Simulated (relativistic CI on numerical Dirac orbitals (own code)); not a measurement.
Computed by Dirac-Coulomb-Breit CI, orbitals from a KLI potential per configuration, model QED (radiative potential, 1s self-energy scaled to tabulated hydrogen-like ionisation energies), unscaled Slater integrals (own radial code, finite nucleus).

The strongest absorption lines from the ground level of an ion, among the configurations computed and to levels below about 395 eV (vacuum wavelength in Å, gf): 45.485 (1.5e-05), 48.696 (0.21), 49.289 (0.88), 50.286 (0.0036), 52.829 (0.00069), 127.15 (1.9), 244.72 (0.23).

Task: Which ion is it?
A. Tl19+
B. Ac27+
C. Bi21+
D. At23+

Result: D. At23+ has 62 electrons and the ground level 4f¹⁴5s² ¹S0; the strongest line goes to 4f¹⁴5s5p ¹P°1. The pattern of lines fixes the number of electrons, and along that sequence the line energies rise steadily with the charge (about as its square where n changes within one kind of shell, about linearly where n is kept but much faster in heavy ions where fine structure, which grows about as Z⁴, sets the gap, and irregularly where shells cross), which fixes Z. Configurations outside the model, such as inner-shell arrays, can give stronger lines. At this charge energies of transitions that change n are usually good to better than 1 %, and those within a shell (Δn = 0) to a few per cent.

LS names give the leading component of a level, which can be under half, so a name can repeat, a term be missing and a line seem to break the LS rules.

Run time: the calculation behind this took 2.8 s on one thread of Intel Xeon Platinum 8488C (Sapphire Rapids). The host was shared with other jobs, which can slow a run.
